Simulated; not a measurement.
The numbers below are computed, except where a source is named.
All-electron atom: Rh in [Kr] 4d8 5s1. Code: a radial shooting solver on a logarithmic mesh with Libxc functionals. Model: scalar-relativistic Kohn-Sham, BLYP, spin-polarised, spherical densities, finite nucleus; open shells are filled with parallel spins first (spin-orbit coupling, left out, can overturn this in heavy ions); Fermi nuclear charge, rms radius 4.4945 fm.

X-ray form factor f0, the Fourier transform of the density (f0(0) = 45):

| sin(theta)/lambda (1/angstrom) | f0 (electrons) |
|---|---|
| 0.05 | 44.101 |
| 0.1 | 41.831 |
| 0.15 | 38.963 |
| 0.2 | 36.014 |
| 0.25 | 33.216 |
| 0.3 | 30.665 |
| 0.4 | 26.409 |
| 0.5 | 23.214 |
| 0.6 | 20.819 |
| 0.8 | 17.305 |
| 1 | 14.419 |
| 1.25 | 11.286 |
| 1.5 | 8.889 |
| 2 | 6.263 |

Cost: the run behind this took 0.18 s (wall time) on one thread (processor not recorded).
